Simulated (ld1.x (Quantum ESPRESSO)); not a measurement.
LDA (PZ) TM dataset for Fr, fully relativistic all-electron reference.

Input for ld1.x (Quantum ESPRESSO) 7.5:

```
&input
   title='Fr', zed=87., rel=2, dft='PZ', iswitch=3,
   config='[Rn] 6d0 7s0.75 7p0', rel_dist='average',
   nld=5, rlderiv=4.55, eminld=-4.0, emaxld=5.0, deld=0.02
 /
 &inputp
   pseudotype=2, tm=.true., lloc=2,
   nlcc=.false.,
   file_pseudopw='Fr.UPF', file_wfcaegen='ae.wfc', file_wfcncgen='nc.wfc', file_beta='beta', file_chi='chi'
 /
3
6S  1  0   2.00   0.00  2.70  2.70  0.0
6P  2  1   6.00   0.00  2.70  2.70  0.0
6D  3  2   0.00   0.00  4.20  4.20  0.0
 &test
   configts(1)='6s2 6p6 6d0 7s0.75 7p0'
 /
```

Command:

```bash
ld1.x < Fr.in > Fr.out
```

Output (shortened: banner, matrices, multipoles, cross overlaps and the repeated all-electron block are left out):

```
Program LD1 v.7.5
     --------------------------- All-electron run ----------------------------

     Fr
     dirac relativistic calculation

     atomic number is 87.00
     dft =PZ   lsd =0 sic =0 latt =0  beta=0.20 tr2=1.0E-14
     Exchange-correlation= PZ
                           (   1   1   0   0   0   0   0)
     mesh =1287 r(mesh) = 100.39294 a.u. xmin = -7.00 dx = 0.01250
     1 Ry =  13.60569312 eV, c = 137.03599908

     n l j   nl                  e(Ry)          e(Ha)          e(eV)
     Spin orbit split results
     1 0 0.5 1S 1( 2.00)     -7433.3560     -3716.6780   -101135.9607
     2 0 0.5 2S 1( 2.00)     -1358.6160      -679.3080    -18484.9125
     2 1 0.5 2P 1( 2.00)     -1307.7469      -653.8734    -17792.8027
     2 1 1.5 2P 1( 4.00)     -1094.0713      -547.0357    -14885.5988
     3 0 0.5 3S 1( 2.00)      -335.0916      -167.5458     -4559.1535
     3 1 0.5 3P 1( 2.00)      -312.0177      -156.0089     -4245.2174
     3 1 1.5 3P 1( 4.00)      -263.5395      -131.7698     -3585.6382
     4 0 0.5 4S 1( 2.00)       -81.0521       -40.5261     -1102.7706
     4 1 0.5 4P 1( 2.00)       -70.8567       -35.4284      -964.0549
     4 1 1.5 4P 1( 4.00)       -58.5735       -29.2867      -796.9329
     3 2 1.5 3D 1( 4.00)      -226.2207      -113.1104     -3077.8895
     3 2 2.5 3D 1( 6.00)      -216.1155      -108.0577     -2940.4005
     5 0 0.5 5S 1( 2.00)       -16.3249        -8.1624      -222.1112
     5 1 0.5 5P 1( 2.00)       -12.5732        -6.2866      -171.0673
     5 1 1.5 5P 1( 4.00)        -9.9217        -4.9608      -134.9914
     4 2 1.5 4D 1( 4.00)       -42.1130       -21.0565      -572.9772
     4 2 2.5 4D 1( 6.00)       -39.8284       -19.9142      -541.8925
     6 0 0.5 6S 1( 2.00)        -2.1835        -1.0918       -29.7086
     5 2 1.5 5D 1( 4.00)        -4.5219        -2.2609       -61.5231
     5 2 2.5 5D 1( 6.00)        -4.1550        -2.0775       -56.5312
     4 3 2.5 4F 1( 6.00)       -18.2852        -9.1426      -248.7824
     4 3 3.5 4F 1( 8.00)       -17.7248        -8.8624      -241.1588
     6 1 0.5 6P 1( 2.00)        -1.2466        -0.6233       -16.9608
     6 1 1.5 6P 1( 4.00)        -0.9063        -0.4531       -12.3302
     6 2 1.5 6D 1( 0.00)        -0.0927        -0.0464        -1.2615
     6 2 2.5 6D 1( 0.00)        -0.0841        -0.0420        -1.1441
     7 0 0.5 7S 1( 0.75)        -0.2389        -0.1195        -3.2508
     7 1 0.5 7P 1( 0.00)        -0.1153        -0.0577        -1.5694
     7 1 1.5 7P 1( 0.00)        -0.0931        -0.0466        -1.2667
     Averaged results
     1 0     1S 1( 2.00)     -7433.3560     -3716.6780   -101135.9607
     2 0     2S 1( 2.00)     -1358.6160      -679.3080    -18484.9125
     2 1     2P 1( 6.00)     -1165.2965      -582.6483    -15854.6667
     3 0     3S 1( 2.00)      -335.0916      -167.5458     -4559.1535
     3 1     3P 1( 6.00)      -279.6989      -139.8495     -3805.4979
     4 0     4S 1( 2.00)       -81.0521       -40.5261     -1102.7706
     4 1     4P 1( 6.00)       -62.6679       -31.3340      -852.6402
     3 2     3D 1(10.00)      -220.1576      -110.0788     -2995.3961
     5 0     5S 1( 2.00)       -16.3249        -8.1624      -222.1112
     5 1     5P 1( 6.00)       -10.8055        -5.4028      -147.0167
     4 2     4D 1(10.00)       -40.7422       -20.3711      -554.3264
     6 0     6S 1( 2.00)        -2.1835        -1.0918       -29.7086
     5 2     5D 1(10.00)        -4.3017        -2.1509       -58.5279
     4 3     4F 1(14.00)       -17.9650        -8.9825      -244.4261
     6 1     6P 1( 6.00)        -1.0197        -0.5099       -13.8737
     6 2     6D 1( 0.00)        -0.0875        -0.0438        -1.1911
     7 0     7S 1( 0.75)        -0.2389        -0.1195        -3.2508
     7 1     7P 1( 0.00)        -0.1005        -0.0503        -1.3676

     final scf error:  3.6E-15 reached in  33 iterations

     Etot =  -48632.272286 Ry,  -24316.136143 Ha, -661675.772594 eV

     Ekin =   58012.903791 Ry,   29006.451896 Ha,  789305.766159 eV
     Encl = -124238.671987 Ry,  -62119.335993 Ha,-1690353.245063 eV
     Eh   =   18434.064562 Ry,    9217.032281 Ha,  250808.225435 eV
     Exc  =    -840.568652 Ry,    -420.284326 Ha,  -11436.519125 eV

     normalization and overlap integrals

     s(1S/1S) =  1.000000  <r> =   0.0148  <r2> =    0.0003  r(max) =   0.0090
     s(2S/2S) =  1.000000  <r> =   0.0615  <r2> =    0.0045  r(max) =   0.0528
     s(2P/2P) =  1.000000  <r> =   0.0501  <r2> =    0.0032  r(max) =   0.0386
     s(2P/2P) =  1.000000  <r> =   0.0597  <r2> =    0.0043  r(max) =   0.0466
     s(3S/3S) =  1.000000  <r> =   0.1599  <r2> =    0.0294  r(max) =   0.1491
     s(3P/3P) =  1.000000  <r> =   0.1507  <r2> =    0.0266  r(max) =   0.1383
     s(3P/3P) =  1.000000  <r> =   0.1680  <r2> =    0.0328  r(max) =   0.1548
     s(4S/4S) =  1.000000  <r> =   0.3501  <r2> =    0.1386  r(max) =   0.3317
     s(4P/4P) =  1.000000  <r> =   0.3496  <r2> =    0.1393  r(max) =   0.3276
     s(4P/4P) =  1.000000  <r> =   0.3853  <r2> =    0.1687  r(max) =   0.3621
     s(3D/3D) =  1.000000  <r> =   0.1453  <r2> =    0.0248  r(max) =   0.1205
     s(3D/3D) =  1.000000  <r> =   0.1505  <r2> =    0.0265  r(max) =   0.1236
     s(5S/5S) =  1.000000  <r> =   0.7499  <r2> =    0.6294  r(max) =   0.7023
     s(5P/5P) =  1.000000  <r> =   0.7886  <r2> =    0.6993  r(max) =   0.7291
     s(5P/5P) =  1.000000  <r> =   0.8720  <r2> =    0.8551  r(max) =   0.8058
     s(4D/4D) =  1.000000  <r> =   0.3852  <r2> =    0.1712  r(max) =   0.3531
     s(4D/4D) =  1.000000  <r> =   0.3962  <r2> =    0.1809  r(max) =   0.3621
     s(6S/6S) =  1.000000  <r> =   1.7621  <r2> =    3.4846  r(max) =   1.5826
     s(5D/5D) =  1.000000  <r> =   1.0170  <r2> =    1.1816  r(max) =   0.8906
     s(5D/5D) =  1.000000  <r> =   1.0502  <r2> =    1.2606  r(max) =   0.9246
     s(4F/4F) =  1.000000  <r> =   0.3945  <r2> =    0.1840  r(max) =   0.3116
     s(4F/4F) =  1.000000  <r> =   0.4002  <r2> =    0.1892  r(max) =   0.3156
     s(6P/6P) =  1.000000  <r> =   2.0503  <r2> =    4.7669  r(max) =   1.7711
     s(6P/6P) =  1.000000  <r> =   2.3510  <r2> =    6.2879  r(max) =   2.0069
     s(6D/6D) =  1.000000  <r> =   5.2914  <r2> =   34.3085  r(max) =   3.7028
     s(6D/6D) =  1.000000  <r> =   5.6142  <r2> =   38.5069  r(max) =   3.9912
     s(7S/7S) =  1.000000  <r> =   5.1745  <r2> =   30.3049  r(max) =   4.4110
     s(7P/7P) =  1.000000  <r> =   6.9127  <r2> =   54.2865  r(max) =   5.8802
     s(7P/7P) =  1.000000  <r> =   7.7557  <r2> =   68.1620  r(max) =   6.6631

     ------------------------ End of All-electron run ------------------------

     --------------------- Generating NC pseudopotential ---------------------

      Generating local pot.: lloc=2, j= 1.50, matching radius rcloc =   4.2000

      Generating local pot.: lloc=2, j= 2.50, matching radius rcloc =   4.2000

     Fully relativistic calculation: |psi|^2

     Wfc 6S LC norm =  0.99980619 SC norm =  0.00019381 missing  0.00000001

     Wfc 6P LC norm =  0.99985840 SC norm =  0.00014158 missing  0.00000002

     Wfc 6P LC norm =  0.99989291 SC norm =  0.00010693 missing  0.00000016

      Wfc   6S  rcut= 2.675  Using Troullier-Martins method

      Wfc   6P  rcut= 2.675  Using Troullier-Martins method

      Wfc   6P  rcut= 2.675  Using Troullier-Martins method

     ------------------- End of pseudopotential generation -------------------

     Computing logarithmic derivative in   4.55107

       Warning: n=1, l=0 expected 0 nodes, found 1
       Setting wfc to zero for this iteration
       (This warning will only be printed once per wavefunction)

       Warning: n=2, l=1 expected 0 nodes, found 1
       Setting wfc to zero for this iteration
       (This warning will only be printed once per wavefunction)

     Computing logarithmic derivative in   4.55107
     Computing the partial wave expansion
     R is outside the sphere for l=    0 j= 0.50
     R is outside the sphere for l=    1 j= 0.50
     R is outside the sphere for l=    1 j= 1.50
       no projector for channel:   2
       no projector for channel:   2

     ---------------------- Testing the pseudopotential ----------------------

     Fr
     dirac relativistic calculation

     atomic number is 87.00   valence charge is  9.00
     dft =PZ   lsd =0 sic =0 latt =0  beta=0.20 tr2=1.0E-14
     mesh =1287 r(mesh) = 100.39294 xmin = -7.00 dx = 0.01250

     n l  j  nl             e AE (Ry)       e PS (Ry)    De AE-PS (Ry)
     1 0 0.5 6S   1( 2.00)       -2.18354       -2.18354       -0.00000
     2 1 0.5 6P   1( 2.00)       -1.24660       -1.24660        0.00000
     2 1 1.5 6P   1( 4.00)       -0.90625       -0.90625        0.00000
     3 2 1.5 6D   1( 0.00)       -0.09272       -0.08731       -0.00541  !
     3 2 2.5 6D   1( 0.00)       -0.08409       -0.08731        0.00322
     2 0 0.5 7S   1( 0.75)       -0.23893       -0.25958        0.02065  !
     3 1 0.5 7P   1( 0.00)       -0.11535       -0.11540        0.00006
     3 1 1.5 7P   1( 0.00)       -0.09310       -0.09377        0.00067

     eps = 3.8E-16  iter = 12

     Etot =  -48632.272286 Ry,  -24316.136143 Ha, -661675.772594 eV
     Etotps =   -39.057467 Ry,     -19.528734 Ha,    -531.403914 eV

     Ekin =       8.600540 Ry,       4.300270 Ha,     117.016308 eV
     Encl =     -67.809565 Ry,     -33.904783 Ha,    -922.596139 eV
     Ehrt =      30.124490 Ry,      15.062245 Ha,     409.864566 eV
     Ecxc =      -5.721998 Ry,      -2.860999 Ha,     -77.851748 eV
     Epseu=      -4.250934 Ry,      -2.125467 Ha,     -57.836901 eV

     ---------------------- End of pseudopotential test ----------------------
```

Generation and configuration tests took about 2 s on one core of a shared server CPU.

Transferability test of the new file with ld1.x, input:

```
&input
   title='Fr', zed=87., rel=2, dft='PZ', iswitch=2,
   config='[Rn] 6d0 7s0.75 7p0', rel_dist='average'
 /
 &test
   file_pseudo='Fr.UPF', nconf=8,
   configts(1)='6s2 6p6 6d0 7s0.75 7p0',
   configts(2)='6s2 6p6 6d0 7s1 7p0',
   configts(3)='6s2 6p6 6d0 7s0 7p0',
   configts(4)='6s2 6p6 6d0 7s0.5 7p0',
   configts(5)='6s2 6p6 6d0.5 7s0.5 7p0',
   configts(6)='6s2 6p6 6d0 7s0 7p1',
   configts(7)='6s2 6p5 6d0 7s1 7p0',
   configts(8)='6s2 6p6 6d1 7s0 7p0'
 /
```

```bash
ld1.x < Fr.test.in > Fr.test.out
```

Pseudopotential blocks of its output, shortened (energy terms left out; the distinct warnings before each block abridged to one line each):

```
     Warning: n=1, l=0 expected 0 nodes, found 1
     Warning: n=2, l=1 expected 0 nodes, found 1
     ---------------------- Testing the pseudopotential ----------------------

     n l  j  nl             e AE (Ry)       e PS (Ry)    De AE-PS (Ry)
     1 0 0.5 6S   1( 2.00)       -2.18354       -2.18354       -0.00000
     2 1 0.5 6P   1( 2.00)       -1.24660       -1.24660        0.00000
     2 1 1.5 6P   1( 4.00)       -0.90625       -0.90625        0.00000
     3 2 1.5 6D   1( 0.00)       -0.09272       -0.08731       -0.00541  !
     3 2 2.5 6D   1( 0.00)       -0.08409       -0.08731        0.00322
     2 0 0.5 7S   1( 0.75)       -0.23893       -0.25958        0.02065  !
     3 1 0.5 7P   1( 0.00)       -0.11535       -0.11540        0.00006
     3 1 1.5 7P   1( 0.00)       -0.09310       -0.09377        0.00067

     eps = 4.3E-16  iter = 12

     Etot =  -48632.272286 Ry,  -24316.136143 Ha, -661675.772593 eV
     Etotps =   -39.057467 Ry,     -19.528734 Ha,    -531.403914 eV

     ---------------------- End of pseudopotential test ----------------------

          ---------------------- Testing the pseudopotential ----------------------

     n l  j  nl             e AE (Ry)       e PS (Ry)    De AE-PS (Ry)
     1 0 0.5 6S   1( 2.00)       -2.09395       -2.08873       -0.00522  !
     2 1 0.5 6P   1( 2.00)       -1.15744       -1.15263       -0.00481
     2 1 1.5 6P   1( 4.00)       -0.81791       -0.81348       -0.00443
     3 2 1.5 6D   1( 0.00)       -0.02727       -0.02203       -0.00524  !
     3 2 2.5 6D   1( 0.00)       -0.02115       -0.02203        0.00088
     2 0 0.5 7S   1( 1.00)       -0.17186       -0.18808        0.01623  !
     3 1 0.5 7P   1( 0.00)       -0.06103       -0.06024       -0.00080
     3 1 1.5 7P   1( 0.00)       -0.04363       -0.04342       -0.00020

     eps = 6.8E-15  iter = 11

     Etot =  -48632.323570 Ry,  -24316.161785 Ha, -661676.470350 eV
     Etotps =   -39.113349 Ry,     -19.556675 Ha,    -532.164229 eV
     dEtot_ae =      -0.051284 Ry
     dEtot_ps =      -0.055882 Ry,   Delta E=       0.004598 Ry

     ---------------------- End of pseudopotential test ----------------------

          ---------------------- Testing the pseudopotential ----------------------

     n l  j  nl             e AE (Ry)       e PS (Ry)    De AE-PS (Ry)
     1 0 0.5 6S   1( 2.00)       -2.48610       -2.50779        0.02169  !
     2 1 0.5 6P   1( 2.00)       -1.54679       -1.56622        0.01943  !
     2 1 1.5 6P   1( 4.00)       -1.20226       -1.21972        0.01746  !
     3 2 1.5 6D   1( 0.00)       -0.31465       -0.31494        0.00029
     3 2 2.5 6D   1( 0.00)       -0.29823       -0.31494        0.01671  !
     2 0 0.5 7S   1( 0.00)       -0.44117       -0.48397        0.04280  !
     3 1 0.5 7P   1( 0.00)       -0.27121       -0.27940        0.00819  !
     3 1 1.5 7P   1( 0.00)       -0.23105       -0.24061        0.00956  !

     eps = 1.0E-16  iter =  7

     Etot =  -48632.015356 Ry,  -24316.007678 Ha, -661672.276883 eV
     Etotps =   -38.778235 Ry,     -19.389118 Ha,    -527.604770 eV
     dEtot_ae =       0.256930 Ry
     dEtot_ps =       0.279232 Ry,   Delta E=      -0.022302 Ry

     ---------------------- End of pseudopotential test ----------------------

          ---------------------- Testing the pseudopotential ----------------------

     n l  j  nl             e AE (Ry)       e PS (Ry)    De AE-PS (Ry)
     1 0 0.5 6S   1( 2.00)       -2.27917       -2.28525        0.00608  !
     2 1 0.5 6P   1( 2.00)       -1.34163       -1.34715        0.00552  !
     2 1 1.5 6P   1( 4.00)       -1.00021       -1.00523        0.00502  !
     3 2 1.5 6D   1( 0.00)       -0.16437       -0.15980       -0.00457
     3 2 2.5 6D   1( 0.00)       -0.15340       -0.15980        0.00639  !
     2 0 0.5 7S   1( 0.50)       -0.30827       -0.33418        0.02591  !
     3 1 0.5 7P   1( 0.00)       -0.17194       -0.17325        0.00131
     3 1 1.5 7P   1( 0.00)       -0.14481       -0.14675        0.00195

     eps = 4.0E-15  iter =  9

     Etot =  -48632.203923 Ry,  -24316.101961 Ha, -661674.842467 eV
     Etotps =   -38.983300 Ry,     -19.491650 Ha,    -530.394816 eV
     dEtot_ae =       0.068363 Ry
     dEtot_ps =       0.074167 Ry,   Delta E=      -0.005804 Ry

     ---------------------- End of pseudopotential test ----------------------

          ---------------------- Testing the pseudopotential ----------------------

     n l  j  nl             e AE (Ry)       e PS (Ry)    De AE-PS (Ry)
     1 0 0.5 6S   1( 2.00)       -2.11354       -2.12150        0.00796  !
     2 1 0.5 6P   1( 2.00)       -1.17694       -1.18382        0.00689  !
     2 1 1.5 6P   1( 4.00)       -0.83718       -0.84324        0.00606  !
     3 2 1.5 6D   1( 0.20)       -0.04146       -0.04134       -0.00013
     3 2 2.5 6D   1( 0.30)       -0.03544       -0.04134        0.00590  !
     2 0 0.5 7S   1( 0.50)       -0.18384       -0.20620        0.02236  !
     3 1 0.5 7P   1( 0.00)       -0.07421       -0.07784        0.00363
     3 1 1.5 7P   1( 0.00)       -0.05819       -0.06222        0.00402

     eps = 9.6E-15  iter = 23

     Etot =  -48632.250131 Ry,  -24316.125066 Ha, -661675.471166 eV
     Etotps =   -39.030838 Ry,     -19.515419 Ha,    -531.041599 eV
     dEtot_ae =       0.022154 Ry
     dEtot_ps =       0.026630 Ry,   Delta E=      -0.004475 Ry

     ---------------------- End of pseudopotential test ----------------------

          ---------------------- Testing the pseudopotential ----------------------

     n l  j  nl             e AE (Ry)       e PS (Ry)    De AE-PS (Ry)
     1 0 0.5 6S   1( 2.00)       -2.20057       -2.21836        0.01779  !
     2 1 0.5 6P   1( 2.00)       -1.26231       -1.27798        0.01567  !
     2 1 1.5 6P   1( 4.00)       -0.91965       -0.93346        0.01381  !
     3 2 1.5 6D   1( 0.00)       -0.08712       -0.08858        0.00146
     3 2 2.5 6D   1( 0.00)       -0.07824       -0.08858        0.01034  !
     2 0 0.5 7S   1( 0.00)       -0.22710       -0.25631        0.02921  !
     3 1 0.5 7P   1( 0.33)       -0.10886       -0.11506        0.00620  !
     3 1 1.5 7P   1( 0.67)       -0.09018       -0.09658        0.00640  !

     eps = 2.3E-15  iter = 19

     Etot =  -48632.198080 Ry,  -24316.099040 Ha, -661674.762980 eV
     Etotps =   -38.968676 Ry,     -19.484338 Ha,    -530.195845 eV
     dEtot_ae =       0.074205 Ry
     dEtot_ps =       0.088791 Ry,   Delta E=      -0.014586 Ry

     ---------------------- End of pseudopotential test ----------------------

          ---------------------- Testing the pseudopotential ----------------------

     n l  j  nl             e AE (Ry)       e PS (Ry)    De AE-PS (Ry)
     1 0 0.5 6S   1( 2.00)       -2.76094       -2.74054       -0.02040  !
     2 1 0.5 6P   1( 1.67)       -1.79717       -1.77905       -0.01812  !
     2 1 1.5 6P   1( 3.33)       -1.42828       -1.41298       -0.01530  !
     3 2 1.5 6D   1( 0.00)       -0.45928       -0.43825       -0.02103  !
     3 2 2.5 6D   1( 0.00)       -0.43793       -0.43825        0.00032
     2 0 0.5 7S   1( 1.00)       -0.56487       -0.60209        0.03722  !
     3 1 0.5 7P   1( 0.00)       -0.37963       -0.37411       -0.00553  !
     3 1 1.5 7P   1( 0.00)       -0.33160       -0.32930       -0.00230

     eps = 3.8E-15  iter = 12

     Etot =  -48631.089624 Ry,  -24315.544812 Ha, -661659.681656 eV
     Etotps =   -37.889325 Ry,     -18.944662 Ha,    -515.510526 eV
     dEtot_ae =       1.182662 Ry
     dEtot_ps =       1.168142 Ry,   Delta E=       0.014520 Ry

     ---------------------- End of pseudopotential test ----------------------

          ---------------------- Testing the pseudopotential ----------------------

     n l  j  nl             e AE (Ry)       e PS (Ry)    De AE-PS (Ry)
     1 0 0.5 6S   1( 2.00)       -2.13031       -2.14769        0.01738  !
     2 1 0.5 6P   1( 2.00)       -1.19367       -1.20843        0.01476  !
     2 1 1.5 6P   1( 4.00)       -0.85375       -0.86648        0.01273  !
     3 2 1.5 6D   1( 0.40)       -0.05222       -0.05415        0.00193
     3 2 2.5 6D   1( 0.60)       -0.04595       -0.05415        0.00820  !
     2 0 0.5 7S   1( 0.00)       -0.19326       -0.21935        0.02610  !
     3 1 0.5 7P   1( 0.00)       -0.08370       -0.08919        0.00549  !
     3 1 1.5 7P   1( 0.00)       -0.06815       -0.07360        0.00545  !

     eps = 1.5E-15  iter = 15

     Etot =  -48632.177430 Ry,  -24316.088715 Ha, -661674.482016 eV
     Etotps =   -38.948339 Ry,     -19.474169 Ha,    -529.919148 eV
     dEtot_ae =       0.094856 Ry
     dEtot_ps =       0.109128 Ry,   Delta E=      -0.014273 Ry

     ---------------------- End of pseudopotential test ----------------------
```
